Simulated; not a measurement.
Reactions of C₃H₉CdNO, SMILES `CC(C)[O][Cd][NH2]`.

Isolated molecules relaxed with PBE0-D4/def2-TZVP; ΔE leaves out vibrations. CBS: MP2 limit from def2 TZ/QZ plus the TZ coupled-cluster correction, frozen cores. This one scheme is used for every species, atoms too. Open shells (•) are unrestricted, without spin–orbit coupling. Spin–orbit coupling would lower the free atoms: a little for C, O. Elements past krypton have def2 core potentials. Bonds to Cd, In are less sure, by a few kJ/mol each and by 10 to 20 or more in all where they break to atoms, as the def2 sets lack core-valence functions. Each species was taken in one conformer, which may not be the lowest.

```tsv
reaction	CCSD(T)/CBS(def2) (kcal/mol)
`CC(C)[O][Cd][NH2]` + H₂O → `CC(C)[O][Cd][OH]` + NH₃	-2.3
`CC(C)[O][Cd][NH2]` + `BS` → `CC(C)BS` + `[NH2][Cd][OH]`	-15.7
`CC(C)[O][Cd][NH2]` → 3 C• + Cd (atom) + 9 H• + N• + O•	1269.9
`CC(C)[O][Cd][NH2]` + `CO[Si](O)([SiH3])Cl` → `CC(C)[O][Cd][OH]` + `CO[Si](N)([SiH3])Cl`	?
`CC(C)[O][Cd][NH2]` + `[NH2][InH][Cl]` → `CC(C)[NH][InH][Cl]` + `[NH2][Cd][OH]`	?
`CC(C)[O][Cd][NH2]` → `[NH2][Cd][OH]` + `C=CC`	15.9
```

(1) Fill in the missing values. (Best estimate.)

Largest T1 diagnostic: 0.016, for `CC(C)[O][Cd][OH]`.

## Answers

(1) The program gave: `CC(C)[O][Cd][NH2]` + `CO[Si](O)([SiH3])Cl` → `CC(C)[O][Cd][OH]` + `CO[Si](N)([SiH3])Cl`: +7.7 kcal/mol; `CC(C)[O][Cd][NH2]` + `[NH2][InH][Cl]` → `CC(C)[NH][InH][Cl]` + `[NH2][Cd][OH]`: -3.4 kcal/mol.

Wall times of runs on species here (3 to 15 atoms): PBE0-D4/def2-TZVP relaxation (12 runs), 0.8 to 75 s each on 2 to 4 threads, plus one NVIDIA H100 GPU for 5 of the runs; PBE0-D4/def2-TZVP vibrational analysis (9 runs), 0.8 s to 3.7 min each on 2 to 4 threads, plus one NVIDIA H100 GPU for 2 of the runs. They ran on AMD EPYC 7R13 or Arm Neoverse V1 (where recorded). Some hosts and some GPUs were shared with other jobs. The program was a development build.
